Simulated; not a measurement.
Question: Neutral radon, [Rn]. Calculated with a radial shooting solver on a logarithmic mesh with Libxc functionals: non-relativistic Kohn-Sham, PBE, spin-polarised, spherical densities, point nucleus. Every spin shell is full or empty, so the densities are truly spherical. Functionals are evaluated on that one density, not self-consistently. Rank these orbital-free kinetic functionals by their error against the exact value of the orbitals, and give that value: Thomas-Fermi, von Weizsacker, TF + vW, TF + vW/9, TF + vW/5, LC94, APBEK, revAPBEK, Perdew 92, Thakkar, Pearson, LKT, PG1, DePristo-Kress, Ernzerhof.

Answer: Exact: 21865.8 hartree. From best to worst, with 100 (|E| - |E exact|)/|E exact| (equal figures are ties): LC94 +0.04, APBEK +0.06, DePristo-Kress -0.18, revAPBEK +0.19, Ernzerhof -0.45, Perdew 92 -0.65, TF + vW/9 -0.66, Thakkar -0.78, Pearson -0.80, TF + vW/5 +2.41, Thomas-Fermi -4.49, PG1 +12.07, LKT +15.49, TF + vW +30.05, von Weizsacker -65.46.

Cost: the calculation behind this took 0.27 s on one thread of Arm Neoverse V2. The host was shared, so the time is rough.
